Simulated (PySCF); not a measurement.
Run record: geometry optimisation, MoO2(CH2SiH3)2, `[O]=[Mo](=[O])([CH2][SiH3])[CH2][SiH3]`.

Method: PBE0-D3(BJ)/def2-SVP geometry optimisation, gas phase, def2 core potentials past Kr (PySCF 2.14.0). Start geometry: GFN2-xTB. The input is one job of a driver script: a line of settings, then coordinates in Å.

Input:
```
{"job": {"xc": "PBE0", "basis": "def2-SVP", "d3": "d3bj", "grid": 1, "maxiter": 30, "shake": 0.03, "kind": "geom"}, "charge": 0, "multiplicity": 1}
Mo     0.416760    -0.079910     0.229730
O     -0.026150    -0.008460     1.807800
O      1.722120    -0.016390    -0.612790
C     -0.534330     1.685350    -0.544660
Si     0.367950     3.123240     0.148650
H     -0.632220     1.793280    -1.637010
H     -1.644780     1.795420    -0.193330
H      0.428650     3.151250     1.637740
H      1.731340     3.187590    -0.321560
H     -0.301060     4.379460    -0.211580
C     -0.680550    -1.690990    -0.487980
Si     0.251290    -3.136610     0.380900
H     -1.804540    -1.714060    -0.273470
H     -0.617470    -1.836360    -1.577760
H      1.671670    -3.174280     0.101770
H     -0.073020    -3.104170     1.822300
H     -0.304220    -4.354950    -0.208500
```

What does the run print?

```
step   0  E = -878.98613185  max force = 0.256116
step   1  E = -879.05016923  max force = 0.062979
step   2  E = -879.06472156  max force = 0.030221
step   3  E = -879.06976703  max force = 0.021683
step   4  E = -879.07074564  max force = 0.003173
step   5  E = -879.07099171  max force = 0.002820
step   6  E = -879.07118939  max force = 0.002206
step   7  E = -879.07126446  max force = 0.001483
step   8  E = -879.07133845  max force = 0.000599
step   9  E = -879.07134940  max force = 0.000471
step  10  E = -879.07135186  max force = 0.000287
optimisation converged
```

Energies in Eh; «max force» is the largest Cartesian gradient component in Eh/bohr.

How much energy does the optimisation release, in kJ/mol?

E(step 0) − E(last step) = 0.085220 Eh, which is 223.7 kJ/mol.

Give the first gradient maximum in eV/Å.

With 1 Eh/bohr = 51.422 eV/Å, 13.170 eV/Å.

Main results: final energy -879.07135 Eh after 10 steps; dipole 3.84 D.

Time: 3.7 min; peak memory 0.73 GiB. Hardware: one thread, Arm Neoverse V1 (aarch64), no GPU, on a shared host.
Labels such as C1 count atoms from 1, the log's own numbers from 0.
